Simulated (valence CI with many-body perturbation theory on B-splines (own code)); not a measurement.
E1 line list for At LXXIX

Computed by relativistic CI+MBPT: five valence electrons over a frozen Dirac-Fock core [He], radial functions for each j: 11 s, 11 p, 10 d, 8 f, 5 g, 2 h, with the one-electron correlation potential Σ1 (screened to all orders), the two-electron term Σ2, the three-electron term Σ3, Breit, model QED; selected single and double excitations, second order for the rest, scaled by the run's own slope (own B-spline code, finite nucleus).

No measured spectrum was set against this ion. As an estimate, large intervals hold to a few tenths of a per cent, small ones and those within an open d or f shell to about a per cent. Among the levels kept, up to 7900 cm⁻¹ of a level comes from second order outside the variational space, and about a tenth of that is noise between levels of different J, which matters for small intervals.

Lines 151 to 200 of 600 in falling wavelength, among levels below 18930 eV, chosen from the strongest by gf and those to the six lowest levels. Wavelengths and rates use the calculated energies. Electric multipoles are in the length gauge with retardation, E1 and E2 with the static RPA response of the core. Weak lines are less certain than strong ones. Lines between different terms over intervals too small for the method are left out, as are lines whose strength nearly cancels. The highest levels of a list are the least certain.

Levels are named by their leading jj configuration (3d3/2^4 stands for four electrons in 3d with j = 3/2), which in mixed levels can hold well under half, so a name can repeat and another be missing. Letters in brackets count levels of one name in rising energy.

```tsv
λ vac (Å)	Upper	Lower	A (s⁻¹)	S (a.u.)
13.22	(2s 2p1/2^2 2p3/2 3p3/2) J=3/2 [b]	(2s 2p1/2^2 2p3/2 3s) J=3/2 [b]	2.74e+12	1.25e-02
13.22	(2s 2p1/2 2p3/2^2 3d3/2) J=5/2 [e]	(2s 2p1/2 2p3/2^2 3p1/2) J=5/2 [c]	1.57e+12	1.08e-02
13.21	(2s^2 2p1/2^2 3p3/2) J=3/2	(2s^2 2p1/2^2 3s) J=1/2	6.28e+12	2.86e-02
13.20	(2s 2p1/2 2p3/2^2 3p3/2) J=3/2 [e]	(2s 2p1/2 2p3/2^2 3s) J=3/2 [b]	1.43e+12	6.50e-03
13.19	(2s^2 2p1/2 2p3/2 3p3/2) J=3/2 [b]	(2s^2 2p1/2 2p3/2 3s) J=3/2 [b]	2.00e+12	9.07e-03
13.17	(2s 2p1/2^2 2p3/2 3p3/2) J=3/2 [a]	(2s 2p1/2^2 2p3/2 3s) J=5/2	1.24e+12	5.60e-03
13.16	(2s 2p1/2 2p3/2^2 3p3/2) J=5/2 [b]	(2s 2p1/2 2p3/2^2 3s) J=5/2 [b]	3.99e+12	2.69e-02
13.14	(2s 2p1/2 2p3/2^2 3p3/2) J=5/2 [e]	(2s 2p1/2 2p3/2^2 3s) J=3/2 [b]	3.10e+12	2.08e-02
13.07	(2s^2 2p1/2 2p3/2 3p3/2) J=5/2 [b]	(2s^2 2p1/2 2p3/2 3s) J=3/2 [b]	3.20e+12	2.11e-02
13.06	(2s 2p1/2^2 2p3/2 3p3/2) J=3/2 [b]	(2s 2p1/2^2 2p3/2 3s) J=1/2	3.57e+12	1.57e-02
12.98	(2s 2p1/2^2 2p3/2 3p3/2) J=1/2 [b]	(2s 2p1/2^2 2p3/2 3s) J=1/2	5.13e+12	1.11e-02
12.98	(2s^2 2p1/2 2p3/2 3p3/2) J=3/2 [b]	(2s^2 2p1/2 2p3/2 3s) J=1/2	1.95e+12	8.40e-03
12.95	(2s^2 2p1/2 2p3/2 3p3/2) J=5/2 [b]	(2s^2 2p1/2 2p3/2 3s) J=5/2	3.35e+12	2.15e-02
12.87	(2s 2p1/2^2 2p3/2 3p3/2) J=5/2 [a]	(2s 2p1/2^2 2p3/2 3s) J=5/2	3.48e+12	2.20e-02
12.87	(2s 2p1/2 2p3/2^2 3p3/2) J=3/2 [b]	(2s 2p1/2 2p3/2^2 3s) J=3/2 [a]	1.22e+12	5.12e-03
12.86	(2s 2p1/2 2p3/2^2 3p3/2) J=3/2 [f]	(2s 2p1/2 2p3/2^2 3s) J=5/2 [c]	1.02e+12	4.28e-03
12.81	(2s^2 2p1/2 2p3/2 3p3/2) J=3/2 [b]	(2s^2 2p1/2 2p3/2 3s) J=3/2 [a]	2.17e+12	9.00e-03
12.79	(2s 2p1/2 2p3/2^2 3p3/2) J=1/2 [d]	(2s 2p1/2 2p3/2^2 3s) J=3/2 [d]	2.55e+12	5.27e-03
12.76	(2s^2 2p3/2^2 3p3/2) J=3/2 [a]	(2s^2 2p3/2^2 3s) J=3/2	4.98e+12	2.04e-02
12.74	(2s 2p1/2 2p3/2^2 3p3/2) J=3/2 [f]	(2s 2p1/2 2p3/2^2 3s) J=3/2 [c]	3.53e+12	1.44e-02
12.69	(2s 2p1/2 2p3/2^2 3p3/2) J=5/2 [b]	(2s 2p1/2 2p3/2^2 3s) J=7/2	1.59e+12	9.62e-03
12.68	(2s^2 2p1/2 2p3/2 3p3/2) J=1/2 [b]	(2s^2 2p1/2 2p3/2 3s) J=3/2 [b]	5.69e+12	1.14e-02
12.67	(2s 2p1/2 2p3/2^2 3p3/2) J=1/2 [d]	(2s 2p1/2 2p3/2^2 3s) J=1/2 [b]	3.21e+12	6.45e-03
12.58	(2s^2 2p3/2^2 3p3/2) J=3/2 [a]	(2s^2 2p3/2^2 3s) J=5/2	1.30e+12	5.11e-03
11.98	(2s 2p1/2 2p3/2^2 3p3/2) J=5/2 [e]	(2s 2p1/2 2p3/2^2 3s) J=5/2 [b]	7.54e+11	3.83e-03
6.891	(2s^2 2p1/2^2 5p1/2) J=1/2	(2s^2 2p1/2^2 4d3/2) J=3/2	1.96e+13	6.33e-03
6.836	(2s^2 2p1/2^2 5s) J=1/2	(2s^2 2p1/2^2 4p3/2) J=3/2	3.93e+13	1.24e-02
6.597	(2s^2 2p1/2^2 5p3/2) J=3/2	(2s^2 2p1/2^2 4d5/2) J=5/2	1.04e+13	5.89e-03
6.113	(2s^2 2p1/2^2 5d3/2) J=3/2	(2s^2 2p1/2^2 4p3/2) J=3/2	1.01e+13	4.58e-03
5.775	(2s^2 2p1/2^2 5s) J=1/2	(2s^2 2p1/2^2 4p1/2) J=1/2	1.19e+13	2.26e-03
5.566	(2s^2 2p1/2^2 5p1/2) J=1/2	(2s^2 2p1/2^2 4s) J=1/2	3.46e+13	5.89e-03
5.250	(2s^2 2p1/2^2 5d3/2) J=3/2	(2s^2 2p1/2^2 4p1/2) J=1/2	3.64e+13	1.04e-02
5.176	(2s^2 2p1/2^2 5p3/2) J=3/2	(2s^2 2p1/2^2 4s) J=1/2	1.61e+13	4.40e-03
4.054	(2s 2p1/2 2p3/2^2 3p3/2) J=7/2 [a]	(2s^2 2p1/2 2p3/2 3p3/2) J=5/2 [a]	8.90e+12	2.34e-03
4.053	(2s 2p1/2 2p3/2^2 3d5/2) J=9/2 [a]	(2s^2 2p1/2 2p3/2 3d5/2) J=7/2 [a]	9.88e+12	3.24e-03
4.050	(2s 2p1/2 2p3/2^2 3p3/2) J=7/2 [b]	(2s^2 2p1/2 2p3/2 3p3/2) J=5/2 [b]	9.30e+12	2.44e-03
4.050	(2s 2p1/2 2p3/2^2 3d5/2) J=9/2 [b]	(2s^2 2p1/2 2p3/2 3d5/2) J=7/2 [b]	6.34e+12	2.08e-03
4.049	(2s 2p1/2 2p3/2^2 3s) J=5/2 [a]	(2s^2 2p1/2 2p3/2 3s) J=3/2 [a]	1.22e+13	2.39e-03
4.042	(2s 2p1/2 2p3/2^2 3d5/2) J=7/2 [a]	(2s^2 2p1/2 2p3/2 3d5/2) J=7/2 [a]	5.14e+12	1.34e-03
4.042	(2s 2p1/2 2p3/2^2 3p1/2) J=3/2 [a]	(2s^2 2p1/2 2p3/2 3p1/2) J=1/2	1.03e+13	1.34e-03
4.038	(2s 2p1/2 2p3/2^2 3d3/2) J=5/2 [a]	(2s^2 2p1/2 2p3/2 3d3/2) J=3/2 [a]	7.92e+12	1.54e-03
4.033	(2s 2p1/2 2p3/2^2 3p1/2) J=5/2 [a]	(2s^2 2p1/2 2p3/2 3p1/2) J=3/2 [a]	1.16e+13	2.25e-03
4.028	(2s 2p1/2 2p3/2^2 3d3/2) J=7/2 [a]	(2s^2 2p1/2 2p3/2 3d3/2) J=5/2 [a]	9.00e+12	2.32e-03
4.017	(2s 2p1/2 2p3/2^2 3d5/2) J=11/2	(2s^2 2p1/2 2p3/2 3d5/2) J=9/2	1.03e+13	3.94e-03
4.014	(2s 2p1/2 2p3/2^2 3s) J=7/2	(2s^2 2p1/2 2p3/2 3s) J=5/2	1.21e+13	3.08e-03
4.011	(2s 2p1/2 2p3/2^2 3d3/2) J=5/2 [b]	(2s^2 2p1/2 2p3/2 3d3/2) J=3/2 [b]	8.47e+12	1.62e-03
4.011	(2s 2p1/2 2p3/2^2 3p1/2) J=5/2 [b]	(2s^2 2p1/2 2p3/2 3p1/2) J=3/2 [b]	1.09e+13	2.09e-03
4.011	(2s 2p1/2 2p3/2^2 3d3/2) J=7/2 [b]	(2s^2 2p1/2 2p3/2 3d3/2) J=5/2 [b]	8.57e+12	2.18e-03
4.006	(2s 2p1/2 2p3/2^2 3p3/2) J=9/2	(2s^2 2p1/2 2p3/2 3p3/2) J=7/2	1.01e+13	3.19e-03
4.005	(2s 2p1/2 2p3/2^2 3d3/2) J=9/2	(2s^2 2p1/2 2p3/2 3d3/2) J=7/2	1.04e+13	3.28e-03
```

The calculation behind this took 1.9 min of wall time on one thread of Arm Neoverse V2. The host was shared with other jobs, which can slow a run.
